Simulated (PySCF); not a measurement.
C₂H₆SZn. Atoms are numbered in the order given.

```xyz
10

Zn     0.0617    -0.0051     0.1833
C      0.7709    -1.6629    -0.5664
C      0.5172    -1.8594    -2.0666
H      0.3323    -2.5013     0.0184
H      1.8608    -1.6840    -0.3462
H      0.9728    -1.0534    -2.6785
H     -0.5652    -1.8748    -2.3111
H      0.9424    -2.8190    -2.4348
S     -0.7192     1.8763     1.0164
H     -1.6168     1.1992     1.7897
```

Geometry optimised at PBE-D3(BJ)/def2-SVP. The isomer is the one that the SMILES or the coordinates give; other isomers of the formula were not compared. The values are those of a single conformer.

All values below come from PySCF with PBE/def2-TZVP.

ESP charges are fitted to the potential on shells at 1.4 to 2.0 van der Waals radii. Atomic charges (e):

```
atom    IAO  meta-Löwdin  ESP fit  Löwdin  Mulliken
----  -----  -----------  -------  ------  --------
Zn1    1.12         1.00     0.36    0.15      0.25
C2    -0.75        -0.64    -0.03   -0.51     -0.26
C3    -0.42        -0.33     0.02   -0.35     -0.39
H4     0.14         0.11    -0.03    0.14      0.12
H5     0.14         0.11    -0.02    0.14      0.12
H6     0.14         0.11     0.01    0.12      0.12
H7     0.14         0.11    -0.03    0.12      0.12
H8     0.14         0.11     0.00    0.12      0.12
S9    -0.74        -0.68    -0.41    0.00     -0.34
H10    0.10         0.11     0.14    0.07      0.15
```
